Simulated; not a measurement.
Someone proposes this structure and relaxes it. [SbI3]+ (intended: bonds Sb1–I2, Sb1–I3, Sb1–I4), all coordinates scaled by 1.25.

```xyz
4

Sb     0.0008     0.0025     1.2434
I     -2.3384    -1.8812    -0.4150
I     -0.4598     2.9634    -0.4139
I      2.7973    -1.0846    -0.4145
```
Charge +1, spin multiplicity 2.

Calculation: PBE0/def2-TZVP with def2 ECPs, unrestricted as run.

After 10 energy evaluations the energy has fallen by 86.3 kcal/mol and the intended bonds are there. Against the start: Newly counted as bonds: Sb1–I2 (3.43 → 2.65 Å), Sb1–I3 (3.42 → 2.65 Å), Sb1–I4 (3.43 → 2.65 Å). The end point (C3v): minimum.

Final geometry:
```xyz
4

Sb     0.0005    -0.0045     0.6761
I     -1.9423    -1.5601    -0.2336
I     -0.3819     2.4634    -0.2101
I      2.3235    -0.8987    -0.2325
```

Another start of this set ends 1.46 kcal/mol lower at this level (bonds 1 I–I, 3 I–Sb; Cs). At the end point <S²> = 0.76. Spin–orbit coupling is left out, which matters for heavy atoms. Bonds are judged by distance (1.2 times the sum of covalent radii, 1.32 for bridging hydrogen, 1.5 where pieces are held stiffly; atoms across a flat four-ring of two O, N, S or halogen bridges, and doubly bridged s-block atoms, are not joined).

The first relaxation and Hessian took about 15 core-minutes (a rough figure).
